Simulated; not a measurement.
Consider the formal exchange of groups at a Te–C bond: `CC(F)[TeH]` + SiH₄ → `[SiH3][TeH]` + `CCF`.

Program: an electronic-structure code. Geometries: PBE0-D4/def2-TZVP. ΔE: electronic, gas phase. CCSD(T)/CBS adds triple-zeta CCSD(T) − MP2 to the extrapolated MP2 energy (def2 sets, frozen cores). This one scheme is used for every species. Functionals use def2-TZVPP. B3LYP here is the variant with VWN-RPA as its local correlation; programs differ in this. def2 core potentials past Kr. For Te outer-core shells are correlated without core-valence functions, which leaves a few kJ/mol of doubt a bond.

```tsv
level	ΔE (kJ/mol)	difference from CCSD(T)/CBS
r2SCAN-D4	-102.7	-1.7
B97M-V	-100.1	0.9
PBE0-D4	-108.0	-7.0
B3LYP-D4	-98.7	2.3
r2SCANh-D4	-105.6	-4.6
r2SCAN0-D4	-109.7	-8.7
CAM-B3LYP-D4	-100.3	0.7
ωB97M-V	-101.9	-0.9
B2PLYP	-102.1	-1.1
revPBE	-104.1	-3.1
r2SCAN	-103.4	-2.4
CAM-B3LYP	-102.4	-1.4
CCSD/def2-SVP	-105.3	-4.3
MP2/def2-TZVPP	-101.4	-0.4
HF/def2-QZVPP	-116.5	-15.5
MP2/def2-QZVPP	-103.1	-2.1
CCSD(T)/CBS	-101.0	0
```

Largest T1 diagnostic among the species: 0.011.

In def2-TZVPP, CCSD(T) changes the Hartree–Fock value by +18.2 kJ/mol (the triples alone add +3.6 kJ/mol) and MP2 changes it by +15.1 kJ/mol. From BLYP to BHLYP (50 % exact exchange), in def2-TZVPP and without D4, ΔE moves by −13.0 kJ/mol.

CCSD(T)/CBS has its own doubt, a few kJ/mol and more with outer-core shells, so smaller differences from it don't rank the levels.

Wall times of runs on species here (5 to 9 atoms): CCSD(T)/def2-SVP single point (4 runs), 0.15 to 5 s each; r2SCANh-D4/def2-TZVPP single point (4 runs), 1.1 to 3.9 s each; MP2/def2-QZVPP single point (3 runs), 9 to 18 s each; PBE0-D4/def2-TZVP vibrational analysis (4 runs), 9 s to 2.1 min each. They ran on 2 to 4 threads of virtual AMD Turin (where recorded). Some hosts were shared with other jobs. The program was a development build.
